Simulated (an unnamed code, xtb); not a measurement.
**Relative energy of two structures of C2H3FSiZn**

We compare a, a singlet given by its coordinates, with b, `F[SiH2]C#[C][ZnH]`, a singlet. Both are isolated molecules in the gas phase, relaxed with PBE0-D3(BJ)/def2-SVP.

a (Å):

```tsv
atom	x (Å)	y (Å)	z (Å)
C	-2.5681	-0.6510	1.1990
C	-1.4265	-1.3182	0.9673
F	0.3976	-2.5401	-0.6298
Si	-0.6956	-1.3104	-0.7827
Zn	0.9483	0.7143	-0.2356
H	-3.0523	-0.0591	0.4096
H	-3.0781	-0.6551	2.1695
H	-0.9848	-1.9085	1.7827
```

Close contacts (Å): C1–C2 1.34, C2–Si4 1.90, F3–Si4 1.65, Si4–Zn5 2.66, C1–H6 1.10, C1–H7 1.10, C2–H8 1.10.

b (Å):

```xyz
8

C    -0.8578   -1.2438    0.0086
C    -1.4026   -0.2074    0.3786
F     0.1153   -3.7966    0.6925
Si   -0.0483   -2.7740   -0.5592
Zn   -2.2457    1.3914    0.9621
H    -0.8856   -3.4448   -1.5881
H     1.3108   -2.4712   -1.0798
H    -2.9259    2.6828    1.4298
```

Question: Estimate E(b) − E(a) at the level CCSD(T)/def2-SVP + ΔMP2/def2-TZVPP.

Answer: Calculated at CCSD(T)/def2-SVP + ΔMP2/def2-TZVPP: E(b) − E(a) = −6.7 kcal/mol, so structure b lies lower.

The same difference at several levels:

| level | geometry | E(b) − E(a) (kcal/mol) | departure from the last row (kcal/mol) | job, with rough time for the two |
| --- | --- | --- | --- | --- |
| PBE0-D3(BJ)/def2-SVP | PBE0-D3(BJ)/def2-SVP | +1.8 | +8.6 | optimisation, 3.2 min |
| HF/def2-SVP | PBE0-D3(BJ)/def2-SVP | −13.1 | −6.4 | part of the CCSD(T) run |
| MP2/def2-SVP | PBE0-D3(BJ)/def2-SVP | −16.4 | −9.7 | part of the CCSD(T) run |
| CCSD(T)/def2-SVP | PBE0-D3(BJ)/def2-SVP | −7.2 | −0.4 | single point |
| CCSD(T)/def2-SVP + ΔMP2/def2-TZVPP | PBE0-D3(BJ)/def2-SVP | −6.7 |  | single point, 2.9 min |

PBE0-D3(BJ)/def2-SVP puts the two in the other order. The largest departure from CCSD(T)/def2-SVP + ΔMP2/def2-TZVPP is that of MP2/def2-SVP, 9.7 kcal/mol. Levels run at GFN2-xTB geometries aren't shown. The last row adds to CCSD(T) the change of the MP2 difference between the two basis sets, here +0.4 kcal/mol.

With harmonic frequencies from PBE0-D3(BJ)/def2-SVP (ideal gas, rigid rotor, one conformer each, 298.15 K, 1 atm): on the last row, ΔE + ΔZPE = −12.2, ΔH = −12.3, ΔG = −11.8 kcal/mol.

The correlated steps freeze 13 core orbitals; the last core shell of Zn is correlated, in a basis made for valence electrons. Mirror images aren't counted in ΔG. Run with the unnamed code; the last row on 2 threads of AMD EPYC (Zen 3) on a shared host.

Timing: 14 timed runs behind this (inputs of 8 atoms), on 2 threads of AMD EPYC (Zen 3). The machines were shared with other jobs. The unnamed code was a development build.
